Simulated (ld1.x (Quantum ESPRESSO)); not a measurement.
PBE TM dataset for Nd, fully relativistic all-electron reference.

ld1.x (Quantum ESPRESSO) 7.5 input, shortened:

```
&input
   title='Nd', zed=60., rel=2, dft='PBE', iswitch=3,
   config='[Xe] 4f4 5d0 6s2 6p0', rel_dist='average'
 /
 &inputp
   pseudotype=2, tm=.true., lloc=-1, rcloc=1.35,
   nlcc=.true., new_core_ps=.true., rcore=1.10
 /
4
5S  1  0   2.00   0.00  2.10  2.10  0.0
5P  2  1   6.00   0.00  1.95  1.95  0.0
5D  3  2   0.00   0.00  3.40  3.40  0.0
4F  4  3   4.00   0.00  1.20  1.20  0.0
 &test
   configts(1)='4f4 5s2 5p6 5d0 6s2 6p0'
 /
```

Open shells are filled in proportion to 2j + 1 (rel_dist='average').

Occupied shells without a wave of their own: 6s. They enter only through the test configuration that unscreens the potential, and ld1.x also counts them in the model core charge.

All-electron outer shells of the reference configuration (PBE, scalar-relativistic, ld1.x):

```tsv
shell	level (eV)	outermost node (bohr)	outermost maximum (bohr)
4p	-225.97	0.32	0.59
4d	-116.67	0.29	0.62
5s	-40.46	0.72	1.32
5p	-22.09	0.77	1.50
6s	-3.50	1.77	3.78
5d	-1.92	0.88	2.24
4f	-1.75	–	0.67
6p	-1.23	2.14	5.04
```

Problem. Does this generation succeed?

Solution. No. ld1.x (Quantum ESPRESSO) 7.5 stopped with "run_pseudo: Errors in PS-KS equation": the pseudo-atom solver did not find the valence states with the expected number of nodes, which is the usual sign of a ghost state. Before that it printed "Warning: n=2, l=0 expected 1 nodes, found 2".

The run behind this lasted 1.4 s of wall time on one thread (processor not recorded).
